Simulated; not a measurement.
Task: The protactinium ion Pa2+ is in [Rn] 5f(5/2: 2, 7/2: 0) 7s1. Calculated with a radial shooting solver on a logarithmic mesh with Libxc functionals: Dirac Kohn-Sham, PBE, spin-unpolarised, spherical densities, finite nucleus; Fermi nuclear charge, rms radius of each element as measured or else 0.836 A^(1/3) + 0.57 fm. Sub-shells are occupied by j as written (lower j first in brackets). One electron is removed from 5f5/2, 6p1/2, 6p3/2, 7s1/2 in turn, with full relaxation. Which removal costs least, and what does each cost?

Result: 7s1/2 18.333 eV; 5f5/2 23.022 eV; 6p3/2 39.651 eV; 6p1/2 48.440 eV. The 7s1/2 electron leaves first.

Timing: 5 timed runs behind this took 0.21 to 0.35 s of wall time each (median 0.23 s), on one thread (processor not recorded).
